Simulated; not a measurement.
`[SiH3]OC([SiH3])S` + NH₃ → `NC(S)O[SiH3]` + SiH₄  (substitution at a C–Si bond)

Computed with an electronic-structure code on PBE0-D4/def2-TZVP structures; ΔE is electronic, products minus reactants. CCSD(T)/CBS is the MP2 limit (def2-TZVPP, def2-QZVPP) plus CCSD(T) − MP2 in def2-TZVPP, frozen cores. This one scheme is used for every species. DFT in def2-TZVPP. B3LYP here is the variant with VWN-RPA as its local correlation; programs differ in this. One conformer a species, not always the lowest.

```tsv
level	ΔE (kJ/mol)	difference from CCSD(T)/CBS
PBE-D4	30.5	-3.0
r2SCAN-D4	28.2	-5.3
PBE0-D4	28.7	-4.8
B3LYP-D4	29.8	-3.7
ωB97X-V	24.6	-8.9
ωB97M-V	28.5	-5.0
B2PLYP	26.8	-6.7
PBE	26.7	-6.8
r2SCAN	27.2	-6.3
PBE0	25.2	-8.3
B3LYP	23.6	-9.9
HF/def2-TZVPP	13.7	-19.8
MP2/def2-TZVPP	32.5	-1.0
SCS-MP2/def2-TZVPP	28.1	-5.4
CCSD/def2-TZVPP	26.2	-7.3
CCSD(T)/def2-TZVPP	27.8	-5.7
HF/def2-QZVPP	14.5	-19.0
MP2/def2-QZVPP	36.1	2.6
SCS-MP2/def2-QZVPP	31.6	-1.9
HF/CBS(def2)	14.6	-18.9
MP2/CBS(def2)	38.2	4.7
CCSD/CBS(def2)	32.0	-1.5
CCSD(T)/CBS	33.5	0
```

Largest T1 diagnostic among the species: 0.012.

The D4 term adds +6.2 kJ/mol with B3LYP and +3.5 kJ/mol with PBE0; it sums over pairs of atoms, weighted by their polarisabilities, and B3LYP, whose exchange is more repulsive, gets the larger term. In def2-TZVPP, CCSD(T) changes the Hartree–Fock value by +14.0 kJ/mol (the triples alone add +1.6 kJ/mol) and MP2 changes it by +18.7 kJ/mol.

CCSD(T)/CBS has its own doubt, a few kJ/mol and more with outer-core shells, so smaller differences from it don't rank the levels.

Wall-clock times of runs on species here (4 to 13 atoms): B97M-V/def2-TZVPP single point (2 runs), 1.2 to 2 s each on 2 threads; B3LYP-D4/def2-TZVPP single point (4 runs), 0.65 to 10 s each on 2 to 4 threads; PBE0-D4/def2-TZVP vibrational analysis (2 runs), 7.5 to 9 s each on 2 threads; CCSD(T)/def2-TZVPP single point (4 runs), 1 s to 6.1 min each on 2 to 4 threads. They ran on various AMD EPYC, Arm Neoverse and Intel Xeon processors (where recorded). Some hosts were shared, and the program was a development build.
